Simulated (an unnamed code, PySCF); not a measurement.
Reaction R1 → P1 + 0.5 P2, each structure at its B3LYP-D3(BJ)/def2-TZVP stationary point, reached from a drawn start (curvature not checked).
R1, Cl3CrO (SMILES [O]=[Cr]([Cl])([Cl])[Cl]) (charge 0, multiplicity 2):
| atom | x (Å) | y (Å) | z (Å) |
|---|---|---|---|
| Cr | 0.0269 | 0.1228 | 0.1230 |
| O | 1.0196 | 0.9430 | 0.9576 |
| Cl | 1.2176 | -1.1336 | -1.1278 |
| Cl | -1.1213 | 1.2896 | -1.2257 |
| Cl | -1.1428 | -1.2219 | 1.2729 |
P1, Cl2CrO (SMILES [O]=[Cr]([Cl])[Cl]) (charge 0, multiplicity 3):
```csv
atom,x (Å),y (Å),z (Å)
Cr,0.1620,-0.0008,-0.0026
O,1.7040,-0.0082,-0.0270
Cl,-0.9242,1.8515,0.0084
Cl,-0.9418,-1.8425,0.0212
```
P2: Cl2 (SMILES ClCl), charge 0, multiplicity 1.

| level | reaction energy (kJ/mol) | cost |
|---|---|---|
| HF/def2-QZVPP | -105.0 | - |
| BLYP/def2-TZVPP | 136.1 | ×1 |
| r2SCAN-D3(BJ)/def2-TZVPP | 145.2 | ×1 |
| B3LYP-D3(BJ)/def2-TZVPP | 101.9 | ×1 |
| PBE0-D3(BJ)/def2-TZVPP | 85.1 | ×1 |
| BHLYP/def2-TZVPP | 6.4 | ×2 |
| BHLYP-D4/def2-TZVPP | 17.9 | ×2 |
| M06-2X/def2-TZVPP | 7.9 | - |
| B2PLYP/def2-TZVPP | 110.9 | ×4 |
| B2PLYP-D4/def2-TZVPP | 116.6 | ×4 |
| MP2/def2-SVP | 11.5 | - |
| MP2/def2-QZVPP | 92.4 | ×10 |
| CCSD/def2-SVP | 17.1 | - |
| MP2/CBS(def2-TZVPP, def2-QZVPP) + ΔCCSD(T)/def2-TZVPP | 78.6 | ×40 |

P less R. No zero-point or thermal terms; singlets are restricted closed shells; open shells are unrestricted; no spin–orbit coupling. The spin states of the d-block species are the ones drawn and need not be the lowest.

Cores are frozen in the correlated methods. CBS(a, b) extrapolates the correlation energy as X⁻³ and adds the Hartree–Fock energy of set b.

Doubts at one or more of the structures used: a spin-contaminated determinant (HF/def2-QZVPP, BHLYP/def2-TZVPP, BHLYP-D4/def2-TZVPP, B2PLYP/def2-TZVPP, B2PLYP-D4/def2-TZVPP, MP2/def2-SVP, MP2/def2-QZVPP, CCSD/def2-SVP, MP2/CBS(def2-TZVPP, def2-QZVPP) + ΔCCSD(T)/def2-TZVPP); T1 above 0.05 (CCSD/def2-SVP, MP2/CBS(def2-TZVPP, def2-QZVPP) + ΔCCSD(T)/def2-TZVPP); a doubt about the state reached (CCSD/def2-SVP, MP2/CBS(def2-TZVPP, def2-QZVPP) + ΔCCSD(T)/def2-TZVPP).

Programs: the unnamed code with Gaussian orbitals; PySCF for M06-2X and the D3/D4 terms. No computed number here is a measurement.

Costs are rough ratios of core time to PBE/def2-TZVPP (about 70 s over the structures, on one shared machine); a dash marks a level with no comparable run of its own.
